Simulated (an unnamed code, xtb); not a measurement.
Pulling on the Ga1–H2 bond in GaH3Se (SMILES [GaH2][SeH]) (multiplicity 1 held, fragments rigid). Energies count from the point at 1.561 Å.
Geometry at that point (charge 0, multiplicity 1):
```xyz
5

Ga     0.2749     0.0112    -1.1530
H     -0.8038    -0.5760    -2.1169
H      1.6617     0.6037    -1.5559
Se    -0.3040    -0.0284     1.1136
H      0.9571     0.5901     1.5522
```

R- and RO- levels are restricted; in cc, def2 and unpolarised 6-31G sets they are followed outwards from rest. Active spaces are followed from a long bond inwards. Curves can end on different states.

Cores are frozen in the correlated methods. Filled d and f shells under p-block atoms count as core.

Programs: unnamed code (Gaussian basis) for Hartree–Fock, density functionals and correlated methods; xtb for the GFN methods.  The GFN methods have no spin term and hold the electronic entropy of 300 K.

| level | energy at R = 4.996 Å (eV) |
|---|---|
| GFN2-xTB | 3.800 |
| R-HF/cc-pVDZ | 6.799 |
| R-MP2/cc-pVDZ | ? |
| R-SCS-MP2/cc-pVDZ | ? |
| R-CCSD(T)/cc-pVDZ | 3.143 |
| R-CCSDT(Q)/cc-pVDZ | 3.454 |
| FIC-NEVPT4(SD) on CASSCF(2,2)/cc-pVDZ | 3.460 |
| FIC-MRCISD on CASSCF(2,2)/cc-pVDZ | 3.458 |
| FIC-MRCISD+Q on CASSCF(2,2)/cc-pVDZ | 3.481 |

At this distance a single restricted determinant no longer describes the broken bond: R-CCSD(T) falls below the multireference levels and R-HF lies far above them, which is a failure of these methods and not the bond's true energy.

Task: Fill in the missing entries.

Result: 
- R-MP2/cc-pVDZ, energy at R = 4.996 Å (eV): 4.801
- R-SCS-MP2/cc-pVDZ, energy at R = 4.996 Å (eV): 4.453

Both rest on the same restricted determinant and lie well above the multireference levels, so neither is the bond's true energy.

Doubts at one or more of the structures used: a restricted determinant that unrestricted orbitals would lower (R-HF/cc-pVDZ, R-MP2/cc-pVDZ, R-SCS-MP2/cc-pVDZ, R-CCSD(T)/cc-pVDZ, R-CCSDT(Q)/cc-pVDZ); other coupled-cluster roots lie near (R-CCSD(T)/cc-pVDZ, R-CCSDT(Q)/cc-pVDZ); T1 above 0.05 (R-CCSD(T)/cc-pVDZ, R-CCSDT(Q)/cc-pVDZ).

The unnamed code is a program for electronic structure.
